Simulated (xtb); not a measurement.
The xtb input:
```
$ xtb mol.xyz --gfn 1 --chrg 0 --uhf 0 --json

# file mol.xyz
5

Te    -0.00000000     0.00000000    -0.00000000
Cl     1.50529057    -1.91103356    -0.16539007
Cl     1.91460967     1.50159192     0.15746220
Cl    -1.50510087     1.91713111    -0.06769397
Cl    -1.91479936    -1.50768947     0.07562184
```

What does this run give for the total energy, partial charges in atom order, dipole moment, HOMO-LUMO gap?


```yaml
total_energy: -20.789883 Ha
partial_charges_in_atom_order: Te1 0.39, Cl2 -0.10, Cl3 -0.10, Cl4 -0.10, Cl5 -0.10
dipole_moment: 0.00 D
HOMO-LUMO gap: 0.34 eV
```

This is the singlet at a nearly square-planar geometry taken from the triplet. Ground-state TeCl4 is a see-saw molecule with a dipole moment, so the zero dipole and the small gap belong to this geometry.
